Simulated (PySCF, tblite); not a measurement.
Isomers of C3H8OSSi2. Calculated harmonic vibrations of the isolated species, GFN2-xTB (tblite), most abundant isotopes, no scaling. Against measured fundamentals such values can be off by several per cent, at times by over 20. Modes of hydrogen on silicon can be 10 to 20 % off. One conformer each.

Electronic energies: PBE0/pcSseg-1 single points on the GFN2-xTB geometries (PySCF, gas phase).

```
                     SMILES  electronic energy, lowest = 0 (kcal/mol)
      C=C(C=O)[SiH2]S[SiH3]                                      17.1
[SiH3][C@@H]1CC(=S)O[SiH2]1                                      13.6
       COC1=CS[SiH2][SiH2]1                                      34.7
       S=C1C[SiH2]C[SiH2]O1                                       0.0
   O=C[C@H]1[SiH2]CS[SiH2]1                                       8.9
```

Q: How do GFN2-xTB zero-point energies change the relative energies?

A: 
```
                     SMILES  ZPE (kcal/mol)  of it from modes above 1550 cm⁻¹  electronic (kcal/mol)  with ZPE, lowest = 0 (kcal/mol)  lowest mode (cm⁻¹)  rings
       S=C1C[SiH2]C[SiH2]O1            61.7                              30.2                    0.0                              0.0                  42      1
   O=C[C@H]1[SiH2]CS[SiH2]1            60.9                              32.4                    8.9                              8.1                  40      1
[SiH3][C@@H]1CC(=S)O[SiH2]1            60.4                              29.1                   13.6                             12.3                  45      1
      C=C(C=O)[SiH2]S[SiH3]            58.3                              34.2                   17.1                             13.8                  36      0
       COC1=CS[SiH2][SiH2]1            61.1                              32.3                   34.7                             34.1                  57      1
```

The zero-point energies span 3.4 kcal/mol, from `C=C(C=O)[SiH2]S[SiH3]` to `S=C1C[SiH2]C[SiH2]O1`. The order is unchanged.

Q: And how do the electronic energies of GFN2-xTB itself compare?

A: `S=C1C[SiH2]C[SiH2]O1` 0.0; `O=C[C@H]1[SiH2]CS[SiH2]1` 29.5; `[SiH3][C@@H]1CC(=S)O[SiH2]1` 1.7; `C=C(C=O)[SiH2]S[SiH3]` 25.3; `COC1=CS[SiH2][SiH2]1` 35.3 kcal/mol, lowest = 0. Against the energies above, taken from the same isomer `S=C1C[SiH2]C[SiH2]O1`, the largest difference is 20.6 kcal/mol.

Q: What do entropy and thermal enthalpy add at 298.15 K and 1 bar (rigid rotor, harmonic oscillator, one conformer each)?

A: 
| SMILES | point group | symmetry number | S (cal/(mol K)) | H − H(0) (kcal/mol) | ZPE + H − H(0) − TS (kcal/mol) |
| --- | --- | --- | --- | --- | --- |
| S=C1C[SiH2]C[SiH2]O1 | C1 | 1 | 94.3 | 6.30 | 39.8 |
| O=C[C@H]1[SiH2]CS[SiH2]1 | C1 | 1 | 99.1 | 6.80 | 38.1 |
| [SiH3][C@@H]1CC(=S)O[SiH2]1 | C1 | 1 | 95.0 | 6.40 | 38.5 |
| C=C(C=O)[SiH2]S[SiH3] | Cs | 1 | 106.6 | 7.64 | 34.2 |
| COC1=CS[SiH2][SiH2]1 | Cs | 1 | 96.4 | 6.81 | 39.1 |

Wall times with 15 atoms in the input: PBE0/pcSseg-1 NMR shielding in PySCF (5 runs), 54 s to 1.8 min each. They ran on one thread of Arm Neoverse N1 or Intel Xeon at 2.5 GHz. The times give a sense of scale. The hosts were shared with other jobs, which can slow a run.
